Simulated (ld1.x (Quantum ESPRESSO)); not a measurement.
**Building the ultrasoft potential for Mn (PBEsol, fully relativistic).**

ld1.x (Quantum ESPRESSO) 7.5 input, shortened:

```
&input
   title='Mn', zed=25., rel=2, dft='PBESOL', iswitch=3,
   config='[Ar] 3d5 4s1.5 4p0.5', rel_dist='average'
 /
 &inputp
   pseudotype=3, tm=.true., lloc=-1, rcloc=1.80,
   nlcc=.true., rcore=1.20,
   which_augfun='PSQ', rmatch_augfun=0.90
 /
6
4S  1  0   1.50   0.00  2.20  2.65  0.0
4S  1  0   0.00   4.65  2.20  2.65  0.0
3P  2  1   6.00   0.00  1.25  1.55  0.0
4P  3  1   0.50   0.00  1.25  1.55  0.0
3D  3  2   5.00   0.00  1.10  1.30  0.0
3D  3  2   0.00  -0.25  1.10  1.30  0.0
 &test
   configts(1)='3p6 3d5 4s1.5 4p0.5'
 /
```

Open shells are filled in proportion to 2j + 1 (rel_dist='average').

All-electron outer shells of the reference configuration (PBEsol, scalar-relativistic, ld1.x):

```
shell  level (eV)  outermost node (bohr)  outermost maximum (bohr)
   2p     -630.56                      –                      0.19
   3s      -86.48                   0.34                      0.74
   3p      -55.32                   0.31                      0.75
   3d       -7.60                      –                      0.76
   4s       -5.65                   1.05                      2.47
   4p       -1.76                   1.16                      3.34
```

Problem. Is a potential produced?

Solution. No. ld1.x (Quantum ESPRESSO) 7.5 stopped with "chargeps: negative rho": the spherical valence density built from the smooth waves and the augmentation charge turned negative at some radius.

Timing: the calculation behind this lasted 0.15 s of wall time on one thread (processor not recorded).
